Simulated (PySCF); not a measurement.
Protons, H atoms and electrons added to or taken from OS(=O)(=O)O. All species are isolated molecules in the gas phase. One relaxed conformer stands for each flexible species; it need not be the lowest. Strings in code marks are SMILES.

The S1 excitation (TDA) from two functionals at the same geometries (PBE0-D3(BJ)/def2-TZVP), both in PySCF: PBE-D3(BJ)/def2-TZVP and ωB97X-D3(BJ)/def2-TZVP. Excitations are Tamm–Dancoff values on a coarser integration grid. The basis has no diffuse functions, so Rydberg states are missing or too high.

```json
[
 {"species": "neutral parent (`O=S(=O)(O)O` (O–S–O–H torsion -162°, O–S–O–H torsion -27°))", "PBE-D3(BJ)/def2-TZVP (eV)": "7.17"},
 {"species": "proton added at O1 (`O=S(O)(O)=[OH+]` (O–S–O–H torsion -40°, O–S–O–H torsion -40°))", "PBE-D3(BJ)/def2-TZVP (eV)": "8.20"},
 {"species": "proton added at O4 (`O=S([OH2+])(O)=O` (not the most basic site))", "PBE-D3(BJ)/def2-TZVP (eV)": "6.35"}
]
```

What does ωB97X-D3(BJ)/def2-TZVP give for each?


- neutral parent (`O=S(=O)(O)O` (O–S–O–H torsion -162°, O–S–O–H torsion -27°)): 8.93
- proton added at O1 (`O=S(O)(O)=[OH+]` (O–S–O–H torsion -40°, O–S–O–H torsion -40°)): 9.86
- proton added at O4 (`O=S([OH2+])(O)=O` (not the most basic site)): 7.35
Over these rows, drawn at random from the members with no instability flagged (it was tested for open shells, ions and some series alone), PBE minus ωB97X-D3(BJ): mean -1.48 eV, from -1.77 eV to -1.01 eV.
